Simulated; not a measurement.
Isolated molecules relaxed with PBE0-D4/def2-TZVP; ΔE leaves out vibrations. CBS: MP2 limit from def2 TZ/QZ plus the TZ coupled-cluster correction, frozen cores. Each species was taken in one conformer, which may not be the lowest.

Reaction (cleavage of the Si–Si bond): `N#C[SiH](Cl)[SiH2]F` + `BN[SiH3]` → `BN([SiH3])[SiH2]F` + `N#C[SiH2]Cl`

| species | CCSD(T)/def2-TZVPP energy (Eh) |
| --- | --- |
| `N#C[SiH](Cl)[SiH2]F` | -1232.19088 |
| `BN[SiH3]` | -372.16038 |
| `BN([SiH3])[SiH2]F` | -761.65033 |
| `N#C[SiH2]Cl` | -842.72923 |

**Question.** Work out ΔE.

**Answer.** ΔE = (-761.65033) + (-842.72923) − (-1232.19088) − (-372.16038) = -0.02830 Eh = -17.8 kcal/mol. CCSD(T)/CBS gives -17.6 kcal/mol.

Largest T1 diagnostic among the species: 0.012.

The D4 term adds −0.8 kcal/mol with B3LYP and −0.3 kcal/mol with PBE0; it sums over pairs of atoms, weighted by their polarisabilities, and B3LYP, whose exchange is more repulsive, gets the larger term. From PBE to PBE0 (25 % exact exchange), in def2-TZVPP and without D4, ΔE moves by −2.1 kcal/mol.

B3LYP here is the variant with VWN-RPA as its local correlation; programs differ in this.

Wall-clock times of runs on species here (6 to 12 atoms): PBE0-D4/def2-TZVPP single point (4 runs), 1 to 4.2 s each; CCSD(T)/def2-TZVPP single point (4 runs), 13 s to 4.1 min each. They ran on 2 to 4 threads of Arm Neoverse V2 or Intel Xeon Platinum 8375C (where recorded). Some hosts were shared with other jobs. The program was a development build.
